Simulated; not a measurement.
The numbers below are computed, except where a source is named.
Task: The table gives one normalised radial function P(r) = r R(r) of Hs3+ in [Rn] 5f14 6d5 (r in bohr). Level of theory: scalar-relativistic Kohn-Sham, BLYP, spin-polarised, spherical densities, finite nucleus; open shells are filled with parallel spins first (spin-orbit coupling, left out, can overturn this in heavy ions); Fermi nuclear charge, rms radius 5.97 fm (estimated from 0.836 A^(1/3) + 0.57 fm) (a radial shooting solver on a logarithmic mesh with Libxc functionals).

| r | P |
|---|---|
| 0.000849 | 0.1184 |
| 0.001151 | 0.1367 |
| 0.001559 | 0.1548 |
| 0.002096 | 0.1702 |
| 0.002841 | 0.1803 |
| 0.003851 | 0.1798 |
| 0.005177 | 0.1626 |
| 0.007016 | 0.1205 |
| 0.009509 | 0.0479 |
| 0.01278 | -0.0509 |
| 0.01733 | -0.1641 |
| 0.0233 | -0.2467 |
| 0.03157 | -0.2408 |
| 0.04279 | -0.0910 |
| 0.05753 | 0.1628 |
| 0.07796 | 0.3548 |
| 0.1057 | 0.2259 |
| 0.1421 | -0.2110 |
| 0.1925 | -0.4931 |
| 0.2609 | -0.0899 |
| 0.3508 | 0.5864 |
| 0.4754 | 0.5150 |
| 0.6444 | -0.4539 |
| 0.8663 | -1.1733 |
| 1.174 | -1.0316 |
| 1.591 | -0.4837 |
| 2.139 | -0.1310 |
| 2.899 | -0.0175 |
| 3.929 | -0.0010 |
| 5.283 | 0.0000 |

Which n and l does it have? It may be an empty orbital.

Result: n = 6, l = 0: the number of nodes gives n - l - 1 = 5, the rise at small r (about r^(l+1), flatter next to the nucleus through relativity) gives l, and the extent must fit the shell. The curve is that of 6s down; the table hardly tells the two spins apart. 6s down: eigenvalue -133.14 eV, 5 radial nodes at r = 0.0111, 0.0479, 0.125, 0.271, 0.567 bohr, <r> = 1.02 bohr, 90 % of the charge inside 1.44 bohr.

Run time: the run behind this took 0.9 s on one thread (processor not recorded).
